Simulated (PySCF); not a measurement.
C2H4AlCl2NO, neutral, multiplicity 1. Atoms are numbered in the order given.

```xyz
11

Al     0.5232     0.2120    -0.5657
Cl     1.0722     1.9074     0.5913
Cl     1.6653    -1.5302    -0.1476
O     -0.0312     0.4595    -2.1643
H      0.5482     0.7139    -2.8833
C     -3.4408    -0.9026     1.4368
C     -2.2026    -0.5488     0.7847
N     -1.2156    -0.2673     0.2672
H     -3.3628    -1.9190     1.8487
H     -4.2638    -0.8662     0.7088
H     -3.6434    -0.1933     2.2521
```

Geometry optimised at PBE0-D3(BJ)/def2-SVP. One conformer was computed; it need not be the lowest.

Level of theory: PBE0-D3(BJ)/def2-SVP in PySCF 2.14.0.

Frequencies are harmonic and unscaled.

```csv
mode,ν (cm⁻¹),IR (km/mol),moving atoms (share of kinetic energy)
1,15,0.0,H 99 %
2,40,0.4,"Cl 55 %, C 27 %, H 12 %"
3,52,4.3,"O 27 %, C 24 %, Cl 21 %, H 13 %, N 11 %"
4,104,79.7,H 84 %
5,139,2.7,"Cl 65 %, N 14 %"
6,189,27.5,"N 30 %, O 26 %, H 19 %, C 16 %, Cl 9 %"
7,191,31.3,"C 23 %, O 22 %, Cl 21 %, N 14 %, Al 11 %, H 10 %"
8,224,4.5,"N 25 %, O 21 %, C 20 %, Cl 16 %, Al 9 %, H 9 %"
9,232,29.3,"O 39 %, Cl 34 %, N 9 %"
10,361,57.9,"Al 45 %, C 19 %, Cl 16 %, H 8 %"
11,428,10.5,"C 38 %, N 28 %, H 15 %, Cl 11 %"
12,429,0.2,"C 45 %, N 36 %, H 18 %"
13,448,51.1,"Cl 35 %, Al 29 %, O 14 %, N 9 %"
14,577,198.0,"Al 69 %, Cl 30 %"
15,596,235.4,"H 76 %, O 15 %"
16,869,107.6,"O 48 %, Al 44 %"
17,1003,10.0,"C 51 %, N 30 %, H 19 %"
18,1032,8.9,"H 64 %, C 35 %"
19,1033,9.8,"H 64 %, C 35 %"
20,1378,5.2,"H 75 %, C 24 %"
21,1425,17.6,H 97 %
22,1426,17.3,H 97 %
23,2483,117.7,"C 60 %, N 40 %"
24,3076,5.2,H 97 %
25,3188,8.6,"H 90 %, C 10 %"
26,3189,8.5,"H 90 %, C 10 %"
27,3992,98.8,H 94 %
```
